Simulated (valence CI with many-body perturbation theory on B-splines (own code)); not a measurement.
Values are calculated unless marked as measured or tabulated.
Hyperfine factors and g values of Mc LXXIV

Method: configuration interaction combined with many-body perturbation theory (CI+MBPT): six valence electrons over a frozen Dirac-Fock core [Kr], radial functions for each j: 7 s, 7 p, 8 d, 6 f, 4 g, 1 h, with the one-electron correlation potential Σ1, the two-electron term Σ2, the three-electron term Σ3, Breit, model QED; selected CI, second order for the rest, scaled by the run's own slope (own B-spline code, finite nucleus).

No measured spectrum was set against this ion. As an estimate, large intervals hold to a few tenths of a per cent, small ones and those within an open d or f shell to about a per cent. Among the levels kept, up to 480 cm⁻¹ of a level comes from second order outside the variational space, and about a tenth of that is noise between levels of different J, which matters for small intervals. The list stops below the first excitations out of the core. Only levels of the ground parity were solved; by the run's estimate the other parity begins above the list, which can be wrong where configurations are misplaced. The start configuration was taken from a lighter ion of the sequence.

A/g_I is the dipole constant over the nuclear g factor μ/I (μ in nuclear magnetons, uniformly magnetised nucleus), B/Q the quadrupole constant per barn. Both hold the static response of the core; the bare values leave it out. Large factors of s and p1/2 electrons are usually good to 5 to 10 %; those of open d and f shells near neutrality can be off by tens of per cent, and small factors of p3/2, d and f electrons come from cancelling terms and can be off by a factor of two or in sign, in half-filled shells by more. B is blank for J = 1/2, where it vanishes, and for nearly pure S terms. Energies count from the lowest level. Levels with J = 0 are left out.

Levels are named by their leading jj configuration (3d3/2^4 stands for four electrons in 3d with j = 3/2), which in mixed levels can hold well under half, so a name can repeat and another be missing. Letters in brackets count levels of one name in rising energy.

| Level | E (eV) | g | A/g_I (MHz) | A/g_I bare | B/Q (MHz/b) | B/Q bare |
| --- | --- | --- | --- | --- | --- | --- |
| (4d3/2^4 4d5/2^2) J=4 | 0.00 | 1.199 | 53100 | 57700 | 108000 | 102000 |
| (4d3/2^4 4d5/2^2) J=2 | 5.84 | 1.208 | 52400 | 57300 | -73300 | -69500 |
| (4d3/2^3 4d5/2^3) J=3 [a] | 172.12 | 1.291 | 28700 | 34300 | -15400 | -15800 |
| (4d3/2^3 4d5/2^3) J=4 [a] | 172.22 | 1.185 | 54700 | 58900 | 119000 | 115000 |
| (4d3/2^3 4d5/2^3) J=1 [a] | 175.76 | 1.183 | 61600 | 66400 | -33500 | -31000 |
| (4d3/2^3 4d5/2^3) J=5 | 178.18 | 1.125 | 70900 | 74600 | 71800 | 69700 |
| (4d3/2^3 4d5/2^3) J=6 | 178.51 | 1.090 | 81800 | 85300 | -143000 | -139000 |
| (4d3/2^3 4d5/2^3) J=2 [a] | 183.35 | 1.012 | 100000 | 103000 | -74200 | -70000 |
| (4d3/2^3 4d5/2^3) J=3 [b] | 184.63 | 1.069 | 86900 | 90100 | -12100 | -13400 |
| (4d3/2^3 4d5/2^3) J=1 [b] | 194.86 | 1.302 | 18000 | 22900 | 79700 | 75800 |
| (4d3/2^3 4d5/2^3) J=4 [b] | 195.14 | 1.048 | 92600 | 95700 | -129000 | -125000 |
| (4d3/2^3 4d5/2^3) J=3 [c] | 195.70 | 1.051 | 91900 | 95000 | -133000 | -126000 |
| (4d3/2^3 4d5/2^3) J=2 [b] | 196.28 | 1.114 | 74200 | 77800 | 173000 | 166000 |

Run time: the calculation behind this needed 10 min of wall time on one thread of Intel Xeon at 2.3 GHz. The host was shared, so the time is rough.
